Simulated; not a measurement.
All-electron atom: Og I in [Rn] 5f14 6d10 7s1 7p6 6f1 (a chosen configuration; the ground configuration is not known).

Calculated with a radial shooting solver on a logarithmic mesh with Libxc functionals: Dirac Kohn-Sham, RPBE, spin-unpolarised, spherical densities, point nucleus; open shells are shared between the two j in proportion to 2j + 1.

Energy parts (hartree):
| part | energy |
|---|---|
| total | -55199.3559 |
| kinetic | 88823.7194 |
| electron-nucleus | -162315.8049 |
| Hartree | 19087.6606 |
| exchange-correlation | -794.9310 |

Orbitals (lengths in bohr, moments of r in powers of bohr):
orbital,occ.,eigenvalue (hartree),<r^2>,<r>,small-component weight
1s1/2,2,-8264.285,0.0001120,0.008648,2.43e-01
2s1/2,2,-1729.391,0.001580,0.03558,6.08e-02
2p1/2,2,-1674.375,0.0009979,0.02723,6.09e-02
2p3/2,4,-1124.593,0.002156,0.04197,4.34e-02
3s1/2,2,-469.1720,0.01069,0.09573,2.13e-02
3p1/2,2,-445.6721,0.009313,0.08837,2.12e-02
3p3/2,4,-311.2062,0.01537,0.1147,1.60e-02
3d3/2,4,-280.6255,0.01117,0.09744,1.59e-02
3d5/2,6,-259.7198,0.01266,0.1042,1.50e-02
4s1/2,2,-138.3231,0.04822,0.2060,8.41e-03
4p1/2,2,-127.3351,0.04677,0.2020,8.28e-03
4p3/2,4,-88.31937,0.07070,0.2493,6.28e-03
4d3/2,4,-73.25172,0.06645,0.2401,6.04e-03
4d5/2,6,-67.46044,0.07294,0.2519,5.66e-03
4f5/2,6,-47.77881,0.06129,0.2307,5.30e-03
4f7/2,8,-46.04592,0.06409,0.2362,5.14e-03
5s1/2,2,-38.50512,0.1833,0.4045,3.29e-03
5p1/2,2,-33.60519,0.1896,0.4103,3.15e-03
5p3/2,4,-21.99899,0.2807,0.5001,2.33e-03
5d3/2,4,-15.47026,0.3089,0.5223,2.08e-03
5d5/2,6,-13.92585,0.3385,0.5470,1.93e-03
5f5/2,6,-6.08915,0.4241,0.6065,1.51e-03
5f7/2,8,-5.73015,0.4438,0.6205,1.45e-03
6s1/2,2,-8.51577,0.7103,0.7989,1.08e-03
6p1/2,2,-6.64538,0.7933,0.8430,9.71e-04
6p3/2,4,-3.86684,1.241,1.055,6.41e-04
6d3/2,4,-1.75178,1.780,1.256,4.50e-04
6d5/2,6,-1.49361,2.011,1.333,4.00e-04
6f5/2,0.428571,-0.01590,295.0,16.34,1.26e-06
6f7/2,0.571429,-0.01587,296.2,16.38,1.20e-06
7s1/2,1,-1.31109,3.451,1.759,2.41e-04
7p1/2,2,-0.81340,4.560,2.015,1.81e-04
7p3/2,4,-0.42333,8.303,2.714,9.56e-05

The highest occupied level is 6f7/2 at -0.432 eV. Summed over all electrons, <r^2> = 382.1 bohr^2, which gives a Langevin (diamagnetic) susceptibility term of -303 x 10^-6 cm^3/mol.

Run time: the run behind this needed 0.41 s of wall time on one thread (processor not recorded).
